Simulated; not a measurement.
A nudged elastic band was laid between two geometries of AlF2H2N + H4Si (11 atoms, charge 0, multiplicity 1).

All numbers below come from RKS PBE-D4/cc-pVDZ.

```
movable images  : 5
climbing image  : yes
spring          : 5.0 eV/Å²
optimiser       : quadratic models (default)
start path      : through a guess of the saddle point
force threshold : 0.05 eV/Å
iteration limit : 60
end points      : relaxed
```

Initial state:

```xyz
11
Properties=species:S:1:pos:R:3
Al 0.210 0.081 0.644
N 0.033 -1.130 1.945
H -0.871 -1.388 2.348
H 0.788 -1.337 2.603
F 1.767 0.512 0.105
F -1.119 0.433 -0.377
Si -0.513 3.093 0.901
H -2.012 3.143 0.919
H 0.082 4.198 1.734
H 0.064 3.091 -0.481
H -0.092 1.812 1.649
```

Final state:

```xyz
11
Properties=species:S:1:pos:R:3
Al 0.146 0.657 0.316
N -0.114 -0.294 2.147
H -0.794 -1.062 2.030
H 0.781 -0.723 2.430
F 1.810 0.240 0.152
F -0.952 -0.351 -0.548
Si -0.424 3.021 0.578
H -1.864 3.219 1.017
H 0.431 3.701 1.633
H -0.246 3.814 -0.700
H -0.439 0.285 2.935
```

Problem. Which bonds break or form, and what moves?

Solution. Bonds broken: Si7–H11. Bonds formed: Al1–Si7, N2–H11. AlF2H2N + H4Si becomes AlF2H6NSi.

Problem. What energy profile does the band end with?

Solution. The forces met the threshold. The highest image is number 3 of 0 to 6, 0.84 eV above the first end and 1.65 eV above the last; the last end lies 0.81 eV below the first. A vibrational analysis at the climbing image gives one clearly imaginary mode, 1030i cm⁻¹: a first-order saddle point. The orbitals stay closed-shell, which can raise the energy where a bond breaks towards radicals; this wasn't checked here.

| image | path coordinate (Å) | energy (eV) | Si7–H11 (Å) | Al1–Si7 (Å) | N2–H11 (Å) |
| --- | --- | --- | --- | --- | --- |
| 0 | 0.00 | 0.00 | 1.54 | 3.11 | 2.96 |
| 1 | 0.82 | 0.02 | 1.54 | 3.14 | 2.81 |
| 2 | 1.64 | 0.16 | 1.54 | 3.07 | 2.37 |
| 3 | 2.46 | 0.84 | 1.83 | 2.69 | 1.50 |
| 4 | 3.16 | -0.23 | 2.46 | 2.48 | 1.06 |
| 5 | 3.86 | -0.73 | 3.02 | 2.44 | 1.03 |
| 6 | 4.56 | -0.81 | 3.61 | 2.45 | 1.03 |

Problem. What is the geometry of the highest image?

Solution. 
```xyz
11
Properties=species:S:1:pos:R:3
Al 0.256 0.303 0.283
N -0.124 -0.357 2.007
H -0.956 -0.937 2.187
H 0.628 -0.621 2.658
F 1.915 0.476 -0.056
F -0.909 -0.090 -0.895
Si -0.471 2.769 1.069
H -1.920 3.128 1.285
H 0.409 3.594 1.973
H -0.121 3.133 -0.362
H -0.369 1.111 1.841
```

Problem. What are the harmonic wavenumbers there?

Solution. 1030i, 74, 119, 142, 142, 209, 254, 283, 317, 409, 416, 583, 613, 660, 776, 827, 874, 897, 899, 1120, 1408, 1508, 2104, 2147, 2162, 3407, 3516 cm⁻¹.

The band took 32 iterations and of the order of 10 core-minutes.

The run took 2.6 min on 4 threads of Arm Neoverse V2 (shared host), peak memory 0.17 GiB.
